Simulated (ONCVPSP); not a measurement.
# Building the ONCV potential for thorium (Th) (PBE, scalar-relativistic).

```
Element                 : Th (Z = 90)
Generator               : ONCVPSP 4.0.1
Type                    : optimised norm-conserving Vanderbilt (ONCV)
Functional              : PBE
Relativity              : scalar-relativistic
Frozen core             : [Xe] 4f14 5d10
Valence charge          : 12
Reference configuration : 6s2 6p6 6d2 7s1 (charge +1)
Partial waves           : 6s+7s: rc 2.90 bohr, ncon 4, nbas 7, qcut 4 1/bohr, 2 projectors; 6p: rc 2.90 bohr, ncon 5, nbas 8, qcut 4.4 1/bohr, 2 projectors, debl 0.6 Ha; 6d: rc 3.70 bohr, ncon 3, nbas 8, qcut 3.3 1/bohr, 2 projectors, debl 1.2 Ha; f scattering state at 0.36 Ha: rc 3.80 bohr, ncon 4, nbas 7, qcut 2.8 1/bohr, 2 projectors, debl 2.2 Ha
Local potential         : polynomial inside 2.15 bohr (lpopt 3, dvloc0 0 Ha)
Core correction         : Teter function, fcfact 4.5, rcfact 1.6
```

In the p channel the program set the typed energies aside and used -1.078, 0.250 Ha. In the f channel the program set the typed energies aside and used -0.360, 1.840 Ha.

Poles of the logarithmic derivatives, all-electron (AE) and pseudo (PS). s: poles at -1.9, 1.3 (AE) and -1.9, 1.2, 2.9 (PS) Ha. p: poles at -0.9, 2.2 (AE) and -0.9, 2.2, 4.9 (PS) Ha. d: poles at -0.1, 1.7, 4.4 (AE) and -0.1, 1.7 (PS) Ha. f: poles at -0.3, 0.9, 2.8 (AE) and -0.3, 2.2, 3.9 (PS) Ha. Test radii: s 2.94, p 2.94, d 3.75, f 3.85 bohr.

- Cutoffs needed: 6.7 Ha and 9.3 Ha (the cutoffs (Ha) at which the residual kinetic energy of the hardest occupied pseudo-wave falls to 1 and 0.1 mHa per electron) The cutoffs count occupied waves only; projector 2 of the f channel, the hardest unoccupied one, needs 21 Ha at the loose tolerance.
- Ghost test: no bound ghost flagged; GHOST(+) flagged for f at 259.2 eV
- Largest excitation error: +1010 meV (all-electron minus pseudo) for 5f1 6s2 6p6 6d2 7s0, out of 4 test configurations
- rms error of d²Exc/dni dnj: 4.90 mHa without and 2.51 mHa with the model core

Time and hardware: the ONCVPSP run behind this needed 4.9 s on one thread (processor not recorded).
